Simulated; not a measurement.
The numbers below are computed, except where a source is named.
Re IV, configuration [Kr] 4d10 4f14 5p6 5d6 (not the ground configuration).

Level of theory: Dirac Kohn-Sham, PBE, spin-unpolarised, spherical densities, finite nucleus; open shells fill j = l - 1/2 first; Fermi nuclear charge, rms radius 5.3698 fm (a radial shooting solver on a logarithmic mesh with Libxc functionals).

Energy parts (hartree):
part                       energy
total                 -16706.9760
kinetic                18881.2105
electron-nucleus      -41688.9022
Hartree                 6432.2684
exchange-correlation    -331.5527

Orbitals (lengths in bohr, moments of r in powers of bohr; <r^-3> diverges for s and p1/2; r(max) is where P^2 peaks):
orbital  occ.  eigenvalue (hartree)      <r^2>  <r^-3>   r(max)
1s1/2       2             -2630.253  0.0004481       -  0.01124
2s1/2       2             -456.9124   0.006819       -  0.06473
2p1/2       2             -437.3616   0.004859       -  0.04802
2p3/2       4             -384.4518   0.006057   17110  0.05496
3s1/2       2             -106.8587    0.04448       -   0.1822
3p1/2       2             -98.10820    0.04075       -   0.1705
3p3/2       4             -86.61796    0.04730    3891   0.1847
3d3/2       4             -71.88601    0.03659   674.3   0.1445
3d5/2       6             -69.39161    0.03838   570.7   0.1485
4s1/2       2             -23.42012     0.2192       -   0.4132
4p1/2       2             -19.76453     0.2255       -   0.4125
4p3/2       4             -17.08462     0.2602   908.7   0.4423
4d3/2       4             -11.07302     0.2815   138.7   0.4382
4d5/2       6             -10.57730     0.2944   114.9   0.4476
5p1/2       2              -3.29720      1.394       -   0.9930
4f5/2       6              -3.00035     0.4000   21.81   0.4142
4f7/2       8              -2.90692     0.4118   20.79   0.4190
5p3/2       4              -2.86725      1.633   144.1    1.072
5d3/2       4              -1.34762      2.882   13.25    1.313
5d5/2       2              -1.30134      3.037   10.81    1.347

The highest occupied level is 5d5/2 at -35.411 eV. Summed over all electrons, <r^2> = 38.23 bohr^2, which gives a Langevin (diamagnetic) susceptibility term of -30.3 x 10^-6 cm^3/mol. The density falls to 0.001 e/bohr^3 at r = 3.43 bohr.

The run behind this took 0.18 s on one thread (processor not recorded).
